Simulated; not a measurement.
Reactions of CH₇BSeSi (`C[Se]B[SiH3]`).

Calculated with an electronic-structure code (gas phase, PBE0-D4/def2-TZVP geometries, no zero-point term in ΔE). CCSD(T)/CBS adds triple-zeta CCSD(T) − MP2 to the extrapolated MP2 energy (def2 sets, frozen cores). This one scheme is used for every species. Functionals use def2-TZVPP. For Se outer-core shells are correlated without core-valence functions, which leaves a few kJ/mol of doubt a bond. Scalar relativity is left out up to krypton. Each species was taken in one conformer, which may not be the lowest.

```tsv
reaction	B2PLYP (kJ/mol)	HF/CBS(def2) (kJ/mol)	PBE0-D4 (kJ/mol)	CCSD(T)/CBS(def2) (kJ/mol)
`C[Se]B[SiH3]` + `[SiH3]OB(Cl)Cl` → `C[Se]B(Cl)Cl` + `[SiH3]BO[SiH3]`	36	39	37	37
`C[Se]B[SiH3]` + SiH₄ → `[SiH3]B[SiH3]` + `C[SeH]`	130	111	125	130
`C[Se]B[SiH3]` + `[SiH3]S` → `[SiH3]BS[SiH3]` + `C[SeH]`	11	4	10	13
`C[Se]B[SiH3]` + `[OH][Al]([SH])[SH]` → `[SiH3][O][Al]([SH])[SH]` + `B[Se]C`	-123	-153	-103	-116
`C[Se]B[SiH3]` + CH₃OH → `COB[SiH3]` + `C[SeH]`	-44	-61	-33	-34
`C[Se]B[SiH3]` + `CN[SiH3]` → `CN([SiH3])B[SiH3]` + `C[SeH]`	-33	-35	-32	-33
`C[Se]B[SiH3]` + `C[SiH2]OP` → `C[SiH2]OB[SiH3]` + `C[Se]P`	-59	-65	-60	-55
`C[Se]B[SiH3]` + `CF` → `C[Se]BCF` + SiH₄	-2	-10	4	2
`C[Se]B[SiH3]` + `CO[SiH](O)F` → `CO[SiH](F)O[SiH3]` + `B[Se]C`	-115	-145	-96	-111
`C[Se]B[SiH3]` + HCl → `C[Se]BCl` + SiH₄	-94	-102	-85	-86
```

Largest T1 diagnostic: 0.015, for `[SiH3]BS[SiH3]`.

Wall times of runs on species here (2 to 15 atoms): PBE0-D4/def2-TZVPP single point (25 runs), 0.2 to 8 s each on 2 to 4 threads, plus one NVIDIA H100 GPU for one of the runs; PBE0-D4/def2-TZVP vibrational analysis (21 runs), 1.5 s to 3.3 min each on 2 to 4 threads. They ran on various AMD EPYC, Arm Neoverse and Intel Xeon processors (where recorded). Some hosts and some GPUs were shared, and the program was a development build.
